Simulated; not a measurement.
Spin states of [TeCl2]+, started from a rough parent molecule geometry. Each multiplicity (2, 4) was relaxed separately from this start (or a copy with other small noise):

```xyz
3

Te    -0.0198    -0.0145     1.0331
Cl     1.1057     1.3266    -0.5144
Cl    -1.0860    -1.3121    -0.5187
```

Charge 1. Energies are electronic, without zero-point terms. Only these multiplicities were tried. The multiplicity alone is fixed; the spatial state is the one that the search reached.

Results with PBE0/def2-TZVP with def2 ECPs (unrestricted):

```csv
state,ΔE (kcal/mol),<S²>,point group,bonding,Hessian
doublet,0.0,0.75,C2v,"same bonds, bent, 101°",minimum
quartet,58.5,3.76,Cs,"complex of ClTe + Cl (closest contact Te···Cl 3.2 Å, total charge +1)",minimum
```

- doublet: distances Te1–Cl2 2.244 Å, Te1–Cl3 2.244 Å; angles at Te1 101°.
- quartet: distances Te1–Cl2 2.234 Å.

Spin–orbit coupling is left out, which matters for heavy atoms.
quartet: Which piece holds the charge and spin is not read from the run.
